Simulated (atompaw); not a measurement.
**Cutoff test, H (Z = 1), PAW (atompaw)**

atompaw 4.2.0.5 input, output lines left out:

```
H 1
GGA-PBE loggrid 1500 logderivrange -2 5 176
1 0 0 0 0 0
1 0 1
0 0 0
v
0
1.15 1.10 0.85 0.70
y
0.55
n
custom polynom2 7 10 vanderbiltortho sinc
1 1 troulliermartins
1.15
1.15
```

The pseudo-atom Hamiltonian at the reference potential is diagonalised in spherical Bessel functions j_l(qr) that vanish at 20 bohr, with q² up to the cutoff. All-electron valence levels (Ry): 1s -0.4772.

How do the lowest levels (Ry) of each channel move with the cutoff, and are there ghosts?

```json
{"cutoff (Ry)": "8", "s #1": "-0.4567", "s #2": "0.0109", "p #1": "0.0293", "d #1": "0.0770", "f #1": "0.1190", "f #2": "0.2589", "Σ f·Δε (mRy)": "20.5"}
{"cutoff (Ry)": "10", "s #1": "-0.4664", "s #2": "0.0104", "p #1": "0.0293", "d #1": "0.0770", "f #1": "0.1190", "f #2": "0.2589", "Σ f·Δε (mRy)": "10.8"}
{"cutoff (Ry)": "12", "s #1": "-0.4720", "s #2": "0.0101", "p #1": "0.0293", "d #1": "0.0770", "f #1": "0.1190", "f #2": "0.2589", "Σ f·Δε (mRy)": "5.2"}
{"cutoff (Ry)": "18", "s #1": "-0.4767", "s #2": "0.0098", "p #1": "0.0293", "d #1": "0.0770", "f #1": "0.1190", "f #2": "0.2589", "Σ f·Δε (mRy)": "0.5"}
{"cutoff (Ry)": "21", "s #1": "-0.4770", "s #2": "0.0098", "p #1": "0.0293", "d #1": "0.0770", "f #1": "0.1190", "f #2": "0.2589", "Σ f·Δε (mRy)": "0.2"}
{"cutoff (Ry)": "25", "s #1": "-0.4771", "s #2": "0.0098", "p #1": "0.0293", "d #1": "0.0770", "f #1": "0.1190", "f #2": "0.2589", "Σ f·Δε (mRy)": "0.1"}
{"cutoff (Ry)": "400", "s #1": "-0.4772", "s #2": "0.0098", "p #1": "0.0293", "d #1": "0.0770", "f #1": "0.1190", "f #2": "0.2589", "Σ f·Δε (mRy)": "0.0"}
```

Result: no extra level below or beside the all-electron valence levels (s, p, d, f tested); 10 mRy is reached at 12 Ry and 1 mRy at 18 Ry.

Run time: the atompaw run behind this needed 0.19 s of wall time on one thread (processor not recorded).
